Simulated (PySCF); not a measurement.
def2 core potentials replace the inner electrons of Sn.

Excitations are Tamm–Dancoff values on a coarser integration grid. The basis has no diffuse functions, so Rydberg states are missing or too high.

# (C6H5Sn)4S6 (charge 0, multiplicity 1)

All values below come from PBE0-D3(BJ)/def2-SVP // PBE-D3(BJ)/def2-SVP in PySCF.

| Item | Value |
|---|---|
| HOMO | -7.12 eV |
| dipole moment | 0.01 D |
| LUMO | -1.97 eV |
| HOMO–LUMO gap | 5.15 eV |
| S1 excitation (TDA) | 4.01 eV |
| S1 oscillator strength | 0.000 |
| vertical ionisation energy (Delta-SCF) | 8.23 eV |
| total energy | -4170.1074 Ha |
| cost | roughly 9 core-hours |

Bond lengths (Å): Sn1–S5 2.456, Sn1–S6 2.442, Sn1–S7 2.448, Sn1–C11 2.148, Sn2–S5 2.441, Sn2–S9 2.455, Sn2–S10 2.447, Sn2–C22 2.148, Sn3–S6 2.455, Sn3–S8 2.441, Sn3–S10 2.448, Sn3–C33 2.148, Sn4–S7 2.449, Sn4–S8 2.456, Sn4–S9 2.442, Sn4–C44 2.148, C11–C12 1.408, C11–C16 1.408, C12–C13 1.404, C12–H17 1.102, C13–C14 1.404, C13–H18 1.101, C14–C15 1.404, C14–H19 1.101, C15–C16 1.404, C15–H20 1.101, C16–H21 1.102, C22–C23 1.408, C22–C27 1.407, C23–C24 1.404, C23–H28 1.101, C24–C25 1.404, C24–H29 1.101, C25–C26 1.404, C25–H30 1.101, C26–C27 1.404, C26–H31 1.101, C27–H32 1.102, C33–C34 1.407, C33–C38 1.408, C34–C35 1.404, C34–H39 1.102, C35–C36 1.404, C35–H40 1.101, C36–C37 1.404, C36–H41 1.101, C37–C38 1.404, C37–H42 1.101, C38–H43 1.101, C44–C45 1.408, C44–C49 1.408, C45–C46 1.404, C45–H50 1.102, C46–C47 1.404, C46–H51 1.101, C47–C48 1.404, C47–H52 1.101, C48–C49 1.404, C48–H53 1.101, C49–H54 1.102. Bond angles (°): S5–Sn1–S6 112.2, S5–Sn1–S7 111.1, S5–Sn1–C11 106.7, S6–Sn1–S7 113.9, S6–Sn1–C11 106.3, S7–Sn1–C11 106.0, S5–Sn2–S9 112.4, S5–Sn2–S10 113.6, S5–Sn2–C22 106.3, S9–Sn2–S10 111.1, S9–Sn2–C22 106.4, S10–Sn2–C22 106.5, S6–Sn3–S8 112.4, S6–Sn3–S10 111.1, S6–Sn3–C33 106.4, S8–Sn3–S10 113.5, S8–Sn3–C33 106.3, S10–Sn3–C33 106.6, S7–Sn4–S8 111.1, S7–Sn4–S9 113.9, S7–Sn4–C44 106.0, S8–Sn4–S9 112.2, S8–Sn4–C44 106.7, S9–Sn4–C44 106.3, Sn1–S5–Sn2 103.4, Sn1–S6–Sn3 103.2, Sn1–S7–Sn4 103.1, Sn3–S8–Sn4 103.4, Sn2–S9–Sn4 103.2, Sn2–S10–Sn3 103.3, Sn1–C11–C12 119.9, Sn1–C11–C16 119.9, C12–C11–C16 120.2, C11–C12–C13 119.7, C11–C12–H17 120.6, C13–C12–H17 119.7, C12–C13–C14 120.1, C12–C13–H18 119.7, C14–C13–H18 120.2, C13–C14–C15 120.1, C13–C14–H19 119.9, C15–C14–H19 119.9, C14–C15–C16 120.1, C14–C15–H20 120.2, C16–C15–H20 119.7, C11–C16–C15 119.7, C11–C16–H21 120.5, C15–C16–H21 119.7, Sn2–C22–C23 119.7, Sn2–C22–C27 120.1, C23–C22–C27 120.2, C22–C23–C24 119.7, C22–C23–H28 120.7, C24–C23–H28 119.6, C23–C24–C25 120.1, C23–C24–H29 119.7, C25–C24–H29 120.2, C24–C25–C26 120.1, C24–C25–H30 119.9, C26–C25–H30 119.9, C25–C26–C27 120.1, C25–C26–H31 120.2, C27–C26–H31 119.7, C22–C27–C26 119.8, C22–C27–H32 120.5, C26–C27–H32 119.7, Sn3–C33–C34 120.1, Sn3–C33–C38 119.7, C34–C33–C38 120.2, C33–C34–C35 119.8, C33–C34–H39 120.5, C35–C34–H39 119.7, C34–C35–C36 120.1, C34–C35–H40 119.7, C36–C35–H40 120.2, C35–C36–C37 120.1, C35–C36–H41 119.9, C37–C36–H41 119.9, C36–C37–C38 120.1, C36–C37–H42 120.2, C38–C37–H42 119.7, C33–C38–C37 119.7, C33–C38–H43 120.7, C37–C38–H43 119.6, Sn4–C44–C45 119.9, Sn4–C44–C49 119.8, C45–C44–C49 120.2, C44–C45–C46 119.7, C44–C45–H50 120.5, C46–C45–H50 119.7, C45–C46–C47 120.1, C45–C46–H51 119.7, C47–C46–H51 120.2, C46–C47–C48 120.1, C46–C47–H52 119.9, C48–C47–H52 119.9, C47–C48–C49 120.1, C47–C48–H53 120.2, C49–C48–H53 119.7, C44–C49–C48 119.7, C44–C49–H54 120.6, C48–C49–H54 119.7.
